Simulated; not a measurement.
Program: an electronic-structure code.

The input (input.yaml):

```yaml
crystal:
  periodic: [false, false, false]
  atoms:
    - { symbol: W, position_ang: [0.027484, 0.085476, 0.017716] }
    - { symbol: O, position_ang: [-0.215066, -0.000235, 1.816517] }
    - { symbol: H, position_ang: [-0.178138, 0.102058, 2.771279] }
    - { symbol: F, position_ang: [1.715446, -0.779746, 0.193212] }
    - { symbol: F, position_ang: [-0.821254, 1.78819, -0.058433] }
    - { symbol: H, position_ang: [-1.563691, -0.288091, -0.359346] }
    - { symbol: H, position_ang: [-0.314317, -1.5218, -0.313435] }
    - { symbol: F, position_ang: [0.570034, 0.462748, -1.70041] }
basis:
  gaussian: { orbitals: def2-SVP }
hamiltonian:
  xc: pbe0
md:
  timestep: 0.5
  n_steps: 25
  ensemble: nvt_langevin
  temperature: 700.0
  initial_velocities: maxwell_boltzmann
  seed: 823649
  temperature_schedule: [{ n_steps: 500, end_temperature: 100.0 }]
```

Launched with:

```bash
$ dft run input.yaml --threads 2 --pin off --max-ram 3072MiB --backend cpu --events-out ev --progress --plain --runs-dir out
```

Task: Does this input run?

Result: The program refused the input.

```
Error: invalid value for `md.temperature_schedule`: takes 500 steps (the sum of its n_steps), more than the run's md.n_steps: 25 — raise that, or shorten the schedule
```

Time and hardware: the PBE0/def2-SVP dynamics run behind this (8 atoms in its input) lasted 0.06 s of wall time on 2 threads of AMD EPYC 7R43 (Zen 3). The host was shared, and the program was a development build.
